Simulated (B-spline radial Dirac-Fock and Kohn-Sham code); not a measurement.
# Internal conversion coefficients of Sg at 226 keV

Z = 106 (seaborgium), transition energy 226 keV. The computed values come from a radial finite-basis atomic code: a Dirac-Hartree-Slater potential of the neutral atom with a Latter tail (no hole, which puts coefficients of high multipoles low close above an edge), finite nucleus with surface currents. Subshells that would emit electrons below 1 keV are left out.

Input file task.json (cfg lists n, l and occupation; rrms is the nuclear radius in fm):

```json
{"items": [{
  "Z": 106,
  "q": 0,
  "cfg": [[1, 0, 2], [2, 0, 2], [2, 1, 6], [3, 0, 2], [3, 1, 6], [3, 2, 10], [4, 0, 2], [4, 1, 6], [4, 2, 10], [4, 3, 14], [5, 0, 2], [5, 1, 6], [5, 2, 10], [5, 3, 14], [6, 0, 2], [6, 1, 6], [6, 2, 4], [7, 0, 2]],
  "A": 269,
  "rrms": 5.9666,
  "do": "conversion",
  "gamma": [226.0],
  "edges": {"K": 165705.42, "L1": 32891.52, "L2": 32000.61, "L3": 23958.97, "M1": 8699.21, "M2": 8263.69, "M3": 6339.07, "M4": 5644.81, "M5": 5292.63, "N1": 2413.63, "N2": 2202.87, "N3": 1664.25, "N4": 1330.63, "N5": 1238.29, "N6": 797.77, "N7": 771.04, "O1": 590.79, "O2": 499.12, "O3": 351.33, "O4": 216.27, "O5": 194.6, "P1": 96.06, "P2": 65.76}
}]}
```

Run with: `python xray2_run.py task.json out`

```csv
subshell,electron energy (keV),E2,E5,M1,M3,M5
K,60.29,0.114,0.309,6.12,17.7,20.7
L1,193.11,0.0984,29.5,1.25,22.6,355
L2,194.00,0.618,317,0.219,4.83,110
L3,202.04,0.200,62.6,0.00326,15.8,1180
M1,217.30,0.0299,12.7,0.308,7.03,146
M2,217.74,0.176,118,0.0611,1.60,43.8
M3,219.66,0.0616,21.4,0.000946,5.34,482
M4,220.36,0.00113,18.7,5.11e-05,0.110,16.2
M5,220.71,0.000366,8.48,2.63e-05,0.0415,41.9
total,,1.41,665,8.10,80.8,2710
```

**Question.** For a pure M3 transition, what fraction of decays emits a photon?

**Answer.** 1/(1 + α) = 0.0122 with the total α = 80.8; the total includes the outer subshells that are not listed.
